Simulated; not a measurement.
Results of a calculation; reference values are marked as such.
Am4+, 91 electrons, occupied as [Rn] 5f5. Level of theory: non-relativistic Kohn-Sham, PBE, spin-polarised, spherical densities, point nucleus; open shells are filled with parallel spins first (spin-orbit coupling, left out, can overturn this in heavy ions); relativity is left out, which matters for an element this heavy (a radial shooting solver on a logarithmic mesh with Libxc functionals).

Unscreened Slater integrals over Kohn-Sham orbitals (hartree). They are taken over the spin-up orbitals.

\begin{tabular}{lr}
integral & value \\ \hline
F0(5f,5f) & 0.82626 \\
F2(5f,5f) & 0.41883 \\
F4(5f,5f) & 0.27605 \\
F6(5f,5f) & 0.20359 \\
F0(5f,6p) & 0.61297 \\
F2(5f,6p) & 0.25685 \\
G2(5f,6p) & 0.13991 \\
G4(5f,6p) & 0.10878 \\
F0(5f,6s) & 0.65669 \\
G3(5f,6s) & 0.15215 \\
F0(5f,5d) & 0.93346 \\
F2(5f,5d) & 0.46143 \\
F4(5f,5d) & 0.30275 \\
G1(5f,5d) & 0.56150 \\
G3(5f,5d) & 0.34961 \\
G5(5f,5d) & 0.25040 \\
F0(6p,6p) & 0.53019 \\
F2(6p,6p) & 0.29286 \\
F0(6p,6s) & 0.55365 \\
G1(6p,6s) & 0.38375 \\
F0(6p,5d) & 0.64665 \\
F2(6p,5d) & 0.20999 \\
G1(6p,5d) & 0.054224 \\
G3(6p,5d) & 0.054564 \\
F0(6s,6s) & 0.58175 \\
F0(6s,5d) & 0.69893 \\
G2(6s,5d) & 0.075422 \\
F0(5d,5d) & 1.0969 \\
F2(5d,5d) & 0.58318 \\
F4(5d,5d) & 0.39853 \\
\end{tabular}

Derived for the open shells (J is the average intra-shell exchange parameter used in DFT+U). 5f: F4/F2 = 0.659, F6/F2 = 0.486, J = (286 F2 + 195 F4 + 250 F6)/6435 = 0.03489 hartree.

Run time: the calculation behind this took 0.34 s of wall time on one thread (processor not recorded).
